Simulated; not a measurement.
Species: Be. Configuration: [He] 2s2. Calculated with a radial shooting solver on a logarithmic mesh with Libxc functionals: Dirac Kohn-Sham, BLYP, spin-unpolarised, spherical densities, finite nucleus; Fermi nuclear charge, rms radius 2.519 fm.

Radial electron density D(r) = 4 pi r^2 rho(r):

| r (bohr) | D(r) (e/bohr) |
|---|---|
| 0.02162 | 0.1778 |
| 0.02705 | 0.2663 |
| 0.03357 | 0.3892 |
| 0.04167 | 0.5617 |
| 0.05213 | 0.8082 |
| 0.0647 | 1.126 |
| 0.0803 | 1.531 |
| 0.1005 | 2.041 |
| 0.1247 | 2.597 |
| 0.1547 | 3.160 |
| 0.1936 | 3.656 |
| 0.2403 | 3.933 |
| 0.2982 | 3.900 |
| 0.3731 | 3.482 |
| 0.463 | 2.762 |
| 0.5746 | 1.903 |
| 0.7189 | 1.116 |
| 0.8922 | 0.6497 |
| 1.107 | 0.5161 |
| 1.385 | 0.6194 |
| 1.719 | 0.7671 |
| 2.134 | 0.8003 |
| 2.67 | 0.6632 |
| 3.313 | 0.4340 |
| 4.112 | 0.2182 |
| 5.145 | 0.07754 |
| 6.385 | 0.01971 |
| 7.925 | 0.003260 |
| 9.914 | 0.0002943 |

D(r) has 2 maxima, at r = 0.262, 2.00 bohr, and minima at 1.10 bohr, inside which lie 2.06 electrons.

Timing: the calculation behind this took 0.04 s of wall time on one thread (processor not recorded).
